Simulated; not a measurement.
Values are calculated unless marked as measured or tabulated.
Hs, configuration [Rn] 5f13 6d7 7s2 (not the ground configuration).

Code: a radial shooting solver on a logarithmic mesh with Libxc functionals. Model: Dirac Kohn-Sham, PBE, spin-unpolarised, spherical densities, point nucleus; open shells fill j = l - 1/2 first.

Energy parts (hartree):
total: -42963.6025
kinetic: 60014.2771
electron-nucleus: -117793.1868
Hartree: 15469.5502
exchange-correlation: -654.2430

Orbitals (lengths in bohr, moments of r in powers of bohr; r(90%) holds 90 % of the orbital's charge):
orbital  occ.  eigenvalue (hartree)  r(90%)
1s1/2       2             -6412.869  0.0198
2s1/2       2             -1280.281  0.0692
2p1/2       2             -1238.775  0.0589
2p3/2       4             -912.9243  0.0759
3s1/2       2             -339.2573   0.169
3p1/2       2             -320.8121   0.161
3p3/2       4             -242.6453   0.193
3d3/2       4             -216.1942   0.171
3d5/2       6             -202.3009   0.179
4s1/2       2             -94.83427   0.350
4p1/2       2             -86.23945   0.349
4p3/2       4             -64.29975   0.407
4d3/2       4             -51.58508   0.405
4d5/2       6             -47.92580   0.420
4f5/2       6             -31.20462   0.405
4f7/2       8             -30.14509   0.412
5s1/2       2             -23.68417   0.685
5p1/2       2             -19.99700   0.706
5p3/2       4             -13.90565   0.824
5d3/2       4              -8.71639   0.896
5d5/2       6              -7.83801   0.934
5f5/2       6              -1.83442    1.19
5f7/2       7              -1.66490    1.22
6s1/2       2              -3.97523    1.43
6p1/2       2              -2.73315    1.57
6p3/2       4              -1.56804    1.93
6d3/2       4              -0.25982    2.95
6d5/2       3              -0.18233    3.28
7s1/2       2              -0.28932    4.03

The highest occupied level is 6d5/2 at -4.961 eV. Summed over all electrons, <r^2> = 83.05 bohr^2, which gives a Langevin (diamagnetic) susceptibility term of -65.8 x 10^-6 cm^3/mol. The density falls to 0.001 e/bohr^3 at r = 4.57 bohr.

Time and hardware: the run behind this took 0.32 s on one thread (processor not recorded).
